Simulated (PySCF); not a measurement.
Isomers of C7H15N, mass 113.120 u with the commonest isotopes. Method used: PBE0-D3(BJ)/def2-SVP geometry optimisation, gas phase in PySCF. One conformer each, none proved a minimum here; rigid rotors.

Problem. Order these by rotational constant A, smallest first.
A. `[CH3:1][CH2:2][CH:3]1[CH2:4][CH2:5][NH:6][CH2:7][CH2:8]1` with C1–C2–C3–C4 -63°, C2–C3–C4–C5 -177°, C3–C4–C5–N6 53°, C4–C5–N6–C7 -53°, C5–N6–C7–C8 53°
B. `[CH3:1][NH:2][C@H:3]([CH3:4])[C:5]1([CH3:6])[CH2:7][CH2:8]1` with C1–N2–C3–C4 -66°, N2–C3–C5–C6 63°
C. `[CH3:1][CH2:2][CH2:3]/[N:4]=[C:5](\[CH3:6])[CH2:7][CH3:8]` with C1–C2–C3–N4 -62°, C2–C3–N4–C5 176°, N4–C5–C7–C8 111°

Solution. B (3128 MHz), C (3502 MHz), A (3989 MHz).

Problem. Order these by radius of gyration √(Σ m r²/M), smallest first.
A. `[CH3:1][CH2:2][CH:3]1[CH2:4][CH2:5][NH:6][CH2:7][CH2:8]1` with C1–C2–C3–C4 -63°, C2–C3–C4–C5 -177°, C3–C4–C5–N6 53°, C4–C5–N6–C7 -53°, C5–N6–C7–C8 53° (4-ethylpiperidine)
B. `[CH3:1][CH2:2][CH2:3]/[N:4]=[C:5](\[CH3:6])[CH2:7][CH3:8]` with C1–C2–C3–N4 -62°, C2–C3–N4–C5 176°, N4–C5–C7–C8 111°
C. `[CH3:1][NH:2][C@H:3]([CH3:4])[C:5]1([CH3:6])[CH2:7][CH2:8]1` with C1–N2–C3–C4 -66°, N2–C3–C5–C6 63°

Solution. C (2.021 Å), A (2.095 Å), B (2.351 Å).

Problem. Order these by out-of-plane moment Σ m c² = (Ia + Ib − Ic)/2, largest first.
A. `[CH3:1][NH:2][C@H:3]([CH3:4])[C:5]1([CH3:6])[CH2:7][CH2:8]1` with C1–N2–C3–C4 -66°, N2–C3–C5–C6 63°
B. `[CH3:1][CH2:2][CH2:3]/[N:4]=[C:5](\[CH3:6])[CH2:7][CH3:8]` with C1–C2–C3–N4 -62°, C2–C3–N4–C5 176°, N4–C5–C7–C8 111°
C. `[CH3:1][CH2:2][CH:3]1[CH2:4][CH2:5][NH:6][CH2:7][CH2:8]1` with C1–C2–C3–C4 -63°, C2–C3–C4–C5 -177°, C3–C4–C5–N6 53°, C4–C5–N6–C7 -53°, C5–N6–C7–C8 53° (4-ethylpiperidine)

Solution. A (68.00 u·Å²), B (32.78 u·Å²), C (19.05 u·Å²).

```json
{"SMILES": "CN[C@H](C)C1(C)CC1", "point group": "C1", "Ia (u·Å²)": "161.57", "Ib (u·Å²)": "368.50", "Ic (u·Å²)": "394.08", "κ": "-0.90", "μa (D)": "0.05", "μb (D)": "0.51", "μc (D)": "0.47"}
{"SMILES": "CCC/N=C(\\C)CC", "point group": "C1", "Ia (u·Å²)": "144.33", "Ib (u·Å²)": "513.75", "Ic (u·Å²)": "592.52", "κ": "-0.90", "μa (D)": "1.12", "μb (D)": "1.37", "μc (D)": "0.76"}
{"SMILES": "CCC1CCNCC1", "point group": "C1", "Ia (u·Å²)": "126.69", "Ib (u·Å²)": "388.84", "Ic (u·Å²)": "477.42", "κ": "-0.84", "μa (D)": "0.85", "μb (D)": "0.19", "μc (D)": "0.59"}
```

Timing: 3 timed runs behind this (PBE0-D3(BJ)/def2-SVP geometry optimisation; inputs of 23 atoms) needed 97 s to 4 min of wall time each, on one thread of Arm Neoverse V2 or Intel Xeon at 2.7 GHz (where recorded). Some hosts were shared with other jobs, which can slow a run.
